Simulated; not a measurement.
O4+, configuration [He] 2s2. All-electron calculation, Dirac Kohn-Sham, PBE, spin-unpolarised, spherical densities, point nucleus. Program: a radial shooting solver on a logarithmic mesh with Libxc functionals.

Normalised radial functions P(r) = r R(r) (large component), r in bohr:

r          2p1/2
0.008437  0.0016
0.01031   0.0023
0.01249   0.0034
0.01525   0.0050
0.01863   0.0073
0.02275   0.0106
0.02757   0.0153
0.03367   0.0222
0.04113   0.0321
0.04983   0.0454
0.06086   0.0649
0.07434   0.0918
0.09007   0.1269
0.11      0.1757
0.1344    0.2396
0.1641    0.3211
0.1989    0.4169
0.2429    0.5342
0.2967    0.6647
0.3595    0.7938
0.4391    0.9172
0.5363    1.0119
0.6498    1.0546
0.7936    1.0258
0.9694    0.9131
1.184     0.7307
1.435     0.5244
1.752     0.3208
2.14      0.1633
2.593     0.0691
3.167     0.0215

2p1/2 (empty): eigenvalue -89.304 eV, 0 radial nodes, <r> = 0.853 bohr, 90 % of the charge inside 1.39 bohr.

The run behind this took 0.03 s of wall time on one thread (processor not recorded).
